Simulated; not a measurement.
Question: These are the eigenvalues of the occupied orbitals of an atom or ion with whole-number occupations (hartree). All-electron calculation, scalar-relativistic Kohn-Sham, LDA (Slater exchange, Perdew-Wang correlation), spin-polarised, spherical densities, finite nucleus; Fermi nuclear charge, rms radius of each element as measured or else 0.836 A^(1/3) + 0.57 fm. Program: a radial shooting solver on a logarithmic mesh with Libxc functionals.

| orbital | eigenvalue |
|---|---|
| 1s up | -7062.785 |
| 1s down | -7062.781 |
| 2s up | -1442.796 |
| 2s down | -1442.788 |
| 2p up | -1086.376 |
| 2p down | -1086.368 |
| 3s up | -391.1846 |
| 3s down | -391.1796 |
| 3p up | -296.1034 |
| 3p down | -296.0983 |
| 3d up | -238.2395 |
| 3d down | -238.2334 |
| 4s up | -116.0967 |
| 4s down | -116.0891 |
| 4p up | -85.32451 |
| 4p down | -85.31689 |
| 4d up | -63.32229 |
| 4d down | -63.31394 |
| 4f up | -42.87616 |
| 4f down | -42.86824 |
| 5s up | -34.72158 |
| 5s down | -34.70644 |
| 5p up | -24.43551 |
| 5p down | -24.42028 |
| 5d up | -16.40993 |
| 5d down | -16.39123 |
| 6s up | -11.28966 |
| 6s down | -11.22485 |
| 5f up | -9.05159 |
| 5f down | -9.02007 |
| 6p up | -8.35182 |
| 6p down | -8.25939 |
| 6d up | -5.95198 |

Which element is it, and in what charge state? The configuration may be excited. Open shells, if any, are filled with parallel spins first.

Answer: Z = 112, copernicium, charge +11: Cn11+ in [Hg] 5f14 6p5 6d2. The list shows which subshells hold electrons but not how many an open one holds; the 1s level, -7062.8 hartree, gives Z - s = 118.9 by -(Z - s)^2/2, which with screening and relativity narrows Z to a few neighbours, and the depths of the outer levels then fix element, charge and occupations together.

Cost: the calculation behind this took 0.29 s of wall time on one thread (processor not recorded).
